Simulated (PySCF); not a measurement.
## Spinor energies of Mt¹⁰¹⁺ (meitnerium, charge +101)

Start: [He] 2s2 2p4; 2p1/2 filled at m_j = -1/2, +1/2; 2p3/2 filled at m_j = +1/2, +3/2. Calculated with PySCF 2.14 in an uncontracted even-tempered set (15 s from 120 bohr⁻², ratio 2.4; 14 p from 150 bohr⁻², ratio 2.4; 5 d from 500 bohr⁻², ratio 2.6; 4 f from 750 bohr⁻², ratio 2.6): generalised Hartree-Fock with the X2C-1e Hamiltonian and a Gaussian nucleus; one run each with spin-orbit coupling (SO) switched off, then screened by Boettger's factors.

```json
{"spinor shell": "1s1/2", "electrons": "2", "ε, spin-free (eV)": "-192124.8", "ε, screened SO (eV)": "-191820.1", "weight of nominal j (screened SO)": "1.000", "rms radius, screened SO (bohr)": "0.0114"}
{"spinor shell": "2s1/2", "electrons": "2", "ε, spin-free (eV)": "-48248.2", "ε, screened SO (eV)": "-48157.6", "weight of nominal j (screened SO)": "1.000", "rms radius, screened SO (bohr)": "0.0459"}
{"spinor shell": "2p1/2", "electrons": "2", "ε, spin-free (eV)": "-40057.9", "ε, screened SO (eV)": "-47447.7", "weight of nominal j (screened SO)": "1.000", "rms radius, screened SO (bohr)": "0.0375"}
{"spinor shell": "2p3/2", "electrons": "2", "ε, spin-free (eV)": "-40057.9", "ε, screened SO (eV)": "-37812.5", "weight of nominal j (screened SO)": "1.000", "rms radius, screened SO (bohr)": "0.0488"}
```

| quantity | spin-free | screened SO |
| --- | --- | --- |
| E (hartree) | -24341.28767 | -24729.09291 |
| M_J | 2 | 2 |
| ⟨J²⟩ | 6.000 | 6.000 |
| ⟨L²⟩ | 2.000 | 3.438 |
| ⟨S²⟩ | 2.000 | 1.456 |

Each row is a mean over spinors that exchange with the open shell spreads, by up to 148.60 eV (2s1/2).

Breit and QED terms are absent; they matter most for the inner s and p1/2 levels.

Densities and radii are taken from the X2C orbitals without a picture-change correction, which distorts them close to the nucleus.

Without spin-orbit coupling the j labels of p, d and f shells carry no meaning; the spin-free column gives the mean over the occupied spinors of each nl shell.

Run times: of two timed runs behind this, the shorter took 3.7 s of wall time and the longer 7.5 s, on one thread of Arm Neoverse V2. The hosts were shared with other jobs, which can slow a run. Work shared with other runs, such as the integrals, isn't counted.
